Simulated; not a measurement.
Input:

Input:
```yaml
crystal:
  periodic: [false, false, false]
  atoms:
    - {symbol: C, position_ang: [-0.62794851, 0.14455976, 0.02211786]}
    - {symbol: N, position_ang: [0.49295516, -0.32648534, -0.03155171]}
    - {symbol: H, position_ang: [-1.02369726, 1.16622664, 0.09804423]}
    - {symbol: H, position_ang: [1.34070217, 0.25181215, -0.00988943]}
basis:
  gaussian:
    orbitals: def2-TZVPD
hamiltonian:
  xc: {name: HSE06}
magnetization: {spin_polarized: true, initial_magnetization: 1}
output: {forces: true}
```

**Question.** Predict the final energy.

**Answer.** -93.87953 Eh (HSE06/def2-TZVPD). The basis has 92 functions.
